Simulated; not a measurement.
Reactions of C2H8SSn (`CC[S][SnH3]`).

Gas-phase electronic energies from the program, PBE0-D4/def2-TZVP geometries. CCSD(T)/CBS adds triple-zeta CCSD(T) − MP2 to the extrapolated MP2 energy (def2 sets, frozen cores). This one scheme is used for every species. DFT in def2-TZVPP. Triplets are unrestricted, without spin–orbit coupling. def2 core potentials past Kr. For Ge, Se, Sn outer-core shells are correlated without core-valence functions, which leaves a few kJ/mol of doubt a bond. Scalar relativity is left out up to krypton. One conformer a species, not always the lowest.

```json
{"reaction": "`CC[S][SnH3]` + NH₃ → `[NH2][SnH3]` + `CCS`", "CCSD(T)/CBS(def2) (eV)": "0.73"}
{"reaction": "`CC[S][SnH3]` → `C[S][SnH3]` + `[CH2]` (triplet)", "CCSD(T)/CBS(def2) (eV)": "4.58"}
{"reaction": "`CC[S][SnH3]` + H₂ → `C[S][SnH3]` + CH₄", "CCSD(T)/CBS(def2) (eV)": "?"}
{"reaction": "`CC[S][SnH3]` + `[GeH2]` → `C[CH2][GeH]` + `[SH][SnH3]`", "CCSD(T)/CBS(def2) (eV)": "-0.38"}
{"reaction": "`CC[S][SnH3]` + `NCF` → `FC[NH][SnH3]` + `CCS`", "CCSD(T)/CBS(def2) (eV)": "?"}
{"reaction": "`CC[S][SnH3]` → `SC[CH2][SnH3]`", "CCSD(T)/CBS(def2) (eV)": "0.84"}
{"reaction": "`CC[S][SnH3]` + `[SiH3]S` → `[SiH3][S][SnH3]` + `CCS`", "CCSD(T)/CBS(def2) (eV)": "-0.12"}
{"reaction": "`CC[S][SnH3]` + `CB(F)[SeH]` → `C[Se]B(C)F` + `C[S][SnH3]`", "CCSD(T)/CBS(def2) (eV)": "0.11"}
{"reaction": "`CC[S][SnH3]` + `[SiH3][SeH]` → `CC[Se][SiH3]` + `[SH][SnH3]`", "CCSD(T)/CBS(def2) (eV)": "?"}
{"reaction": "`CC[S][SnH3]` + H–F → `FC[S][SnH3]` + CH₄", "CCSD(T)/CBS(def2) (eV)": "0.44"}
```

Q: Fill in the missing values. (An estimate is asked.)

A: The calculation gave: `CC[S][SnH3]` + H₂ → `C[S][SnH3]` + CH₄: -0.64 eV; `CC[S][SnH3]` + `NCF` → `FC[NH][SnH3]` + `CCS`: +0.67 eV; `CC[S][SnH3]` + `[SiH3][SeH]` → `CC[Se][SiH3]` + `[SH][SnH3]`: -0.08 eV.

Largest T1 diagnostic: 0.013, for `FC[NH][SnH3]`.

Wall times of runs on species here (2 to 12 atoms): PBE0-D4/def2-TZVPP single point (22 runs), 0.05 to 6 s each; PBE0-D4/def2-TZVP vibrational analysis (18 runs), 0.15 s to 5.4 min each. They ran on 2 to 4 threads of various AMD EPYC, Arm Neoverse and Intel Xeon processors (where recorded). Some hosts were shared, so the times are rough. The program was a development build.
